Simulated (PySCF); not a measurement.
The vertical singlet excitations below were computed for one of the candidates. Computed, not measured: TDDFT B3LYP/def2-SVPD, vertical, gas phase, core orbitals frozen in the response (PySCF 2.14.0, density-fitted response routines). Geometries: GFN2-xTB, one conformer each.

```json
{"state": "S1", "ν̃ (cm⁻¹)": "28910", "f": "0.0014", "main configurations (H = HOMO, L = LUMO)": "H→L (96%)"}
{"state": "S2", "ν̃ (cm⁻¹)": "40180", "f": "0.010", "main configurations (H = HOMO, L = LUMO)": "H-1→L (99%)"}
{"state": "S3", "ν̃ (cm⁻¹)": "43910", "f": "0.0021", "main configurations (H = HOMO, L = LUMO)": "H→L+1 (97%)"}
{"state": "S4", "ν̃ (cm⁻¹)": "46630", "f": "0.0001", "main configurations (H = HOMO, L = LUMO)": "H-2→L (93%)"}
{"state": "S5", "ν̃ (cm⁻¹)": "49970", "f": "0.0082", "main configurations (H = HOMO, L = LUMO)": "H→L+2 (94%)"}
{"state": "S6", "ν̃ (cm⁻¹)": "51520", "f": "0.022", "main configurations (H = HOMO, L = LUMO)": "H-3→L (93%)"}
{"state": "S7", "ν̃ (cm⁻¹)": "51650", "f": "0.0008", "main configurations (H = HOMO, L = LUMO)": "H-1→L+1 (98%)"}
{"state": "S8", "ν̃ (cm⁻¹)": "52710", "f": "0.0001", "main configurations (H = HOMO, L = LUMO)": "H-4→L (94%)"}
```

Triplets computed (Tamm–Dancoff): 3.02, 4.71, 5.31 eV.

Orbital energies (eV): HOMO-3 -9.20, HOMO-2 -8.69, HOMO-1 -7.82, HOMO -7.05, LUMO -1.93, LUMO+1 -0.81, LUMO+2 0.05.

Problem. Which candidate is it? All have the formula C2H8O3Si2.
A. `O[Si@@H]1CC[Si@@H](O)O1`
B. `O=CCO[SiH2]O[SiH3]`
C. `O=C(O)[SiH2]OC[SiH3]`
D. `O=COC[SiH2][SiH2]O`
E. `O=C(CO[SiH3])[SiH2]O`

Solution. E. Its S1, at 3.58 eV, is the lowest among the candidates; the nearest of the others has S1 at 4.37 eV. S1 is HOMO→LUMO (96%). Löwdin shares by element: HOMO oxygen 34% or more, carbon 22%, silicon 9% or more (atoms not listed hold the other 35%); LUMO carbon 46%, oxygen 32% or more, silicon 10% or more. At the same level the other candidates give, for their lowest levels:
- `O=C(O)[SiH2]OC[SiH3]`: 4.95 eV (f 0.003); 5.99 eV (f 0.004); 6.47 eV (f 0.000); 6.70 eV (f 0.002); 6.74 eV (f 0.089); T1 4.31 eV; HOMO -7.60, LUMO -1.08 eV
- `O[Si@@H]1CC[Si@@H](O)O1`: 6.72 eV (f 0.017); 6.82 eV (f 0.003); 7.16 eV (f 0.005); 7.42 eV (f 0.011); 7.54 eV (f 0.006); T1 6.53 eV; HOMO -7.62, LUMO -0.03 eV
- `O=COC[SiH2][SiH2]O`: 5.69 eV (f 0.007); 6.16 eV (f 0.022); 6.37 eV (f 0.000); 6.49 eV (f 0.001); 6.82 eV (f 0.002); T1 5.30 eV; HOMO -7.70, LUMO -0.83 eV
- `O=CCO[SiH2]O[SiH3]`: 4.37 eV (f 0.000); 5.61 eV (f 0.003); 6.02 eV (f 0.009); 6.42 eV (f 0.005); 6.73 eV (f 0.016); T1 3.83 eV; HOMO -7.62, LUMO -1.61 eV

Conformer computed: `[O:1]=[C:2]([CH2:3][O:4][SiH3:5])[SiH2:6][OH:7]`: O1–C2–C3–O4 0°, C2–C3–O4–Si5 0°, O1–C2–Si6–O7 178°, H–O7–Si6–C2 180°.

Time and hardware: 5 timed runs behind this (TDDFT B3LYP/def2-SVPD; inputs of 15 atoms) took 43 s to 1.7 min of wall time each (median 78 s), on one thread of Arm Neoverse N1 or Arm Neoverse V1. The hosts were shared with other jobs, which can slow a run.
